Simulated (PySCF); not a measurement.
Input of a response calculation (the driver script's job line, then coordinates in Å):

```
{"job": {"kind": "uv", "xc": "CAM-B3LYP", "basis": "def2-SVPD", "nstates": 8, "ntriplets": 3}, "charge": 0, "multiplicity": 1}
C      3.537001     0.000528     0.424558
C      2.210252     0.010372     0.340070
C      1.475491    -0.308918    -0.859067
C      0.139719    -0.302482    -0.935717
O     -0.649863     0.029286     0.114291
C     -2.042330    -0.116202    -0.074929
C     -2.749955     0.479534     1.130905
H      4.154852    -0.250425    -0.422221
H      4.050325     0.240553     1.339345
H      1.606432     0.265601     1.199881
H      2.038382    -0.569410    -1.742503
H     -0.373469    -0.556659    -1.858518
H     -2.353549     0.398352    -0.995483
H     -2.293683    -1.182508    -0.175965
H     -2.499523     1.532653     1.224996
H     -3.825162     0.375095     1.019381
H     -2.431918    -0.033338     2.034182
```

The program printed:

```
coarse grid: 13808 points
cycle   1  E = -309.3202980495  dE =  9.705e-01  |g| = 5.498e-01  |ddm| = 8.098e+00
cycle   2  E = -309.3103746792  dE =  9.923e-03  |g| = 6.373e-01  |ddm| = 1.565e+00
cycle   3  E = -309.3869594192  dE = -7.658e-02  |g| = 6.783e-02  |ddm| = 7.748e-01
cycle   4  E = -309.3876568379  dE = -6.974e-04  |g| = 3.482e-02  |ddm| = 1.514e-01
cycle   5  E = -309.3879338732  dE = -2.770e-04  |g| = 1.089e-02  |ddm| = 7.099e-02
cycle   6  E = -309.3879622197  dE = -2.835e-05  |g| = 2.152e-03  |ddm| = 2.242e-02
cycle   7  E = -309.3879638727  dE = -1.653e-06  |g| = 6.694e-04  |ddm| = 6.353e-03
final grid: 132176 points
cycle   8  E = -309.4564425477  dE = -4.185e-05  |g| = 3.700e-03  |ddm| = 1.181e-01
cycle   9  E = -309.4564434389  dE = -8.912e-07  |g| = 3.423e-03  |ddm| = 1.339e-02
cycle  10  E = -309.4564459452  dE = -2.506e-06  |g| = 6.258e-04  |ddm| = 5.206e-03
cycle  11  E = -309.4564460149  dE = -6.974e-08  |g| = 1.867e-04  |ddm| = 1.013e-03
cycle  12  E = -309.4564460229  dE = -7.980e-09  |g| = 3.985e-05  |ddm| = 4.130e-04
cycle  13  E = -309.4564460233  dE = -4.168e-10  |g| = 8.035e-06  |ddm| = 8.188e-05
converged SCF energy = -309.4564460233

Static polarisability (au): isotropic 87.442, principal 57.340 72.775 132.210

Singlet excitations
state   eV       nm        f      main configurations
  1   5.3548    231.5   0.71802   H->L 0.97
  2   5.9299    209.1   0.01033   H->L+1 0.52, H->L+2 0.37
  3   6.4212    193.1   0.00642   H->L+2 0.38, H->L+4 0.21, H->L+1 0.18
  4   6.5840    188.3   0.02772   H->L+3 0.72, H->L+1 0.14
  5   7.0951    174.7   0.04455   H->L+6 0.58, H->L+4 0.14, H->L+8 0.09
  6   7.1873    172.5   0.00242   H->L+5 0.63, H->L+4 0.14, H->L+1 0.10
  7   7.3576    168.5   0.00545   H->L+4 0.34, H->L+5 0.20, H->L+6 0.16
  8   7.4999    165.3   0.00637   H-2->L 0.77, H-1->L 0.10

Triplet excitations (Tamm-Dancoff, eV): 3.0251 5.0030 5.8398
```

Computed with PySCF 2.14.0, density-fitted response routines, TDDFT CAM-B3LYP/def2-SVPD, vertical, gas phase, core orbitals frozen in the response. Geometry: GFN2-xTB, one conformer, isolated molecule.

Question: Give the mean polarisability in Å³.

Answer: 87.44 au × 0.148185 = 12.96 Å³.

Question: What is the total energy of state 6 at this geometry?

Answer: -309.45645 + 0.26413 = -309.19232 hartree.

Question: What transition dipole goes with state 1?

Answer: |μ|² = 3f / (2ΔE) = 3 × 0.7180 / (2 × 0.1968) = 5.473 au, so |μ| = 5.95 D.

Question: Which orbital energies lie behind H and L?

Answer: HOMO -7.19 eV and LUMO 0.62 eV, a gap of 7.80 eV; state 1 differs from that by -2.45 eV.

Question: What is the gap between the lowest singlet and the lowest triplet?

Answer: 5.3548 − 3.0251 = 2.3297 eV (full response against Tamm–Dancoff).

Question: Which species is it?

Answer: `C=C/C=C\OCC` (C6H10O).

The SCF starts on a coarse grid; the energy jumps when the final grid takes over, and dE counts afresh there. H and L stand for HOMO and LUMO.

The values belong to the conformer `[CH2:1]=[CH:2]/[CH:3]=[CH:4]\[O:5][CH2:6][CH3:7]`: C1–C2–C3–C4 180°, C3–C4–O5–C6 -175°, C4–O5–C6–C7 -172°.

The TDDFT CAM-B3LYP/def2-SVPD run behind this (17 atoms in its input) needed 55 s of wall time on one thread (processor not recorded).
